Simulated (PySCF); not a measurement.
## Atomic charges against the basis set

CH₇ClGeSi.
Bonds: Cl1–C2, C2–Si3, Si3–Ge4. Hydrogens: H5, H6 on C2; H7, H8 on Si3; H9, H10, H11 on Ge4.

PBE0 throughout (PySCF), one geometry, spherical d and f functions. Geometry: PBE0-D3(BJ)/def2-SVP, one conformer, isolated molecule. The calculation is non-relativistic, for germanium too. Atoms taken as equivalent share a column and are averaged.

Mulliken charges (e):

| basis | functions | Cl1 | C2 | Si3 | Ge4 | H5/H6 | H7/H8 | H9/H10/H11 |
| --- | --- | --- | --- | --- | --- | --- | --- | --- |
| STO-3G | 48 | -0.171 | -0.276 | +0.493 | +0.171 | +0.103 | -0.107 | -0.069 |
| pcSseg-0 | 74 | -0.040 | -1.042 | +0.442 | -0.016 | +0.320 | -0.001 | +0.006 |
| 6-31G | 76 | +0.014 | -0.810 | +0.425 | +0.197 | +0.248 | -0.086 | -0.049 |
| 6-31G* | 96 | -0.054 | -0.656 | +0.380 | -0.190 | +0.241 | -0.052 | +0.047 |
| cc-pVDZ | 112 | -0.116 | -0.257 | +0.198 | +0.086 | +0.111 | -0.027 | -0.026 |
| def2-SVP | 117 | -0.154 | -0.272 | +0.290 | +0.116 | +0.119 | -0.046 | -0.042 |
| aug-cc-pVDZ | 176 | -0.106 | -0.033 | -0.245 | -0.591 | -0.131 | +0.306 | +0.208 |
| def2-TZVP | 195 | -0.145 | -0.248 | +0.074 | -0.026 | +0.155 | -0.008 | +0.017 |
| cc-pVTZ | 239 | -0.148 | -0.222 | +0.136 | +0.181 | +0.130 | -0.019 | -0.056 |

IAO charges (e):

| basis | functions | Cl1 | C2 | Si3 | Ge4 | H5/H6 | H7/H8 | H9/H10/H11 |
| --- | --- | --- | --- | --- | --- | --- | --- | --- |
| STO-3G | 48 | -0.084 | -0.503 | +0.475 | +0.397 | +0.147 | -0.107 | -0.121 |
| pcSseg-0 | 74 | -0.088 | -0.525 | +0.346 | +0.098 | +0.183 | -0.051 | -0.032 |
| 6-31G | 76 | -0.098 | -0.512 | +0.359 | +0.157 | +0.182 | -0.062 | -0.049 |
| 6-31G* | 96 | -0.096 | -0.513 | +0.477 | +0.142 | +0.172 | -0.097 | -0.054 |
| cc-pVDZ | 112 | -0.097 | -0.505 | +0.467 | +0.174 | +0.171 | -0.096 | -0.063 |
| def2-SVP | 117 | -0.090 | -0.504 | +0.480 | +0.180 | +0.167 | -0.101 | -0.066 |
| aug-cc-pVDZ | 176 | -0.103 | -0.507 | +0.469 | +0.174 | +0.174 | -0.096 | -0.063 |
| def2-TZVP | 195 | -0.095 | -0.526 | +0.502 | +0.180 | +0.175 | -0.106 | -0.067 |
| cc-pVTZ | 239 | -0.097 | -0.521 | +0.488 | +0.181 | +0.175 | -0.102 | -0.066 |

Hirshfeld charges (e):

```json
{"basis": "STO-3G", "functions": "48", "Cl1": "-0.199", "C2": "-0.005", "Si3": "+0.318", "Ge4": "+0.164", "H5/H6": "+0.028", "H7/H8": "-0.077", "H9/H10/H11": "-0.060"}
{"basis": "pcSseg-0", "functions": "74", "Cl1": "-0.076", "C2": "-0.111", "Si3": "+0.233", "Ge4": "+0.207", "H5/H6": "+0.044", "H7/H8": "-0.070", "H9/H10/H11": "-0.067"}
{"basis": "6-31G", "functions": "76", "Cl1": "-0.079", "C2": "-0.103", "Si3": "+0.207", "Ge4": "+0.186", "H5/H6": "+0.056", "H7/H8": "-0.065", "H9/H10/H11": "-0.064"}
{"basis": "6-31G*", "functions": "96", "Cl1": "-0.082", "C2": "-0.099", "Si3": "+0.217", "Ge4": "+0.148", "H5/H6": "+0.058", "H7/H8": "-0.068", "H9/H10/H11": "-0.055"}
{"basis": "cc-pVDZ", "functions": "112", "Cl1": "-0.060", "C2": "-0.115", "Si3": "+0.234", "Ge4": "+0.185", "H5/H6": "+0.051", "H7/H8": "-0.074", "H9/H10/H11": "-0.066"}
{"basis": "def2-SVP", "functions": "117", "Cl1": "-0.050", "C2": "-0.119", "Si3": "+0.240", "Ge4": "+0.184", "H5/H6": "+0.049", "H7/H8": "-0.076", "H9/H10/H11": "-0.067"}
{"basis": "aug-cc-pVDZ", "functions": "176", "Cl1": "-0.046", "C2": "-0.138", "Si3": "+0.234", "Ge4": "+0.187", "H5/H6": "+0.052", "H7/H8": "-0.072", "H9/H10/H11": "-0.067"}
{"basis": "def2-TZVP", "functions": "195", "Cl1": "-0.053", "C2": "-0.132", "Si3": "+0.234", "Ge4": "+0.187", "H5/H6": "+0.053", "H7/H8": "-0.073", "H9/H10/H11": "-0.065"}
{"basis": "cc-pVTZ", "functions": "239", "Cl1": "-0.052", "C2": "-0.129", "Si3": "+0.232", "Ge4": "+0.189", "H5/H6": "+0.053", "H7/H8": "-0.072", "H9/H10/H11": "-0.068"}
```

Some averages cover members that differ in this geometry, most widely: H5/H6, Mulliken in aug-cc-pVDZ -0.162 to -0.100; H7/H8, Mulliken in aug-cc-pVDZ +0.276 to +0.336; H9/H10/H11, Mulliken in aug-cc-pVDZ +0.190 to +0.236 e.

Question: Which scheme is steadiest as the basis changes?

Answer: Largest range over the bases for any column: Hirshfeld 0.15 e, IAO 0.30 e, Mulliken 1.01 e. Hirshfeld charges move least and Mulliken charges most, counted in e. Without the minimal STO-3G basis the ranges are Hirshfeld 0.06, IAO 0.16, Mulliken 1.01 e.

Question: How much do the charges still move between the two largest bases, def2-TZVP and cc-pVTZ?

Answer: At most, over all atoms: Mulliken 0.207 e, IAO 0.014 e, Hirshfeld 0.003 e.

Question: What do the same runs give for the total energy, the frontier levels and the dipole moment?

Answer: 
```json
{"basis": "STO-3G", "energy (Eh)": "-2835.7449", "HOMO (eV)": "-5.54", "LUMO (eV)": "4.51", "μ (D)": "2.27"}
{"basis": "pcSseg-0", "energy (Eh)": "-2865.0498", "HOMO (eV)": "-8.27", "LUMO (eV)": "0.02", "μ (D)": "1.96"}
{"basis": "6-31G", "energy (Eh)": "-2867.9629", "HOMO (eV)": "-8.14", "LUMO (eV)": "0.17", "μ (D)": "1.96"}
{"basis": "6-31G*", "energy (Eh)": "-2868.0917", "HOMO (eV)": "-8.07", "LUMO (eV)": "0.09", "μ (D)": "1.74"}
{"basis": "cc-pVDZ", "energy (Eh)": "-2868.3896", "HOMO (eV)": "-8.08", "LUMO (eV)": "0.12", "μ (D)": "1.58"}
{"basis": "def2-SVP", "energy (Eh)": "-2867.8911", "HOMO (eV)": "-8.06", "LUMO (eV)": "0.20", "μ (D)": "1.51"}
{"basis": "aug-cc-pVDZ", "energy (Eh)": "-2868.3968", "HOMO (eV)": "-8.16", "LUMO (eV)": "-0.43", "μ (D)": "1.62"}
{"basis": "def2-TZVP", "energy (Eh)": "-2868.4572", "HOMO (eV)": "-8.14", "LUMO (eV)": "-0.17", "μ (D)": "1.58"}
{"basis": "cc-pVTZ", "energy (Eh)": "-2868.5044", "HOMO (eV)": "-8.14", "LUMO (eV)": "-0.13", "μ (D)": "1.58"}
```

The dipole is fixed by the density alone, so its range of 0.76 D shows that the density itself changes with the basis, not only its division among atoms.

Timing: 9 timed runs behind this (inputs of 11 atoms) needed 3.6 to 54 s of wall time each (median 18 s), on one thread of Arm Neoverse N1 or Arm Neoverse V1. For example: PBE0/STO-3G NMR shielding, 3.6 s; PBE0/pcSseg-0 NMR shielding, 11 s; PBE0/6-31G* NMR shielding, 17 s; PBE0/cc-pVDZ NMR shielding, 19 s; PBE0/aug-cc-pVDZ NMR shielding, 35 s; PBE0/cc-pVTZ NMR shielding, 54 s. Each time covers all that its run computed. The hosts were shared with other jobs, which can slow a run.
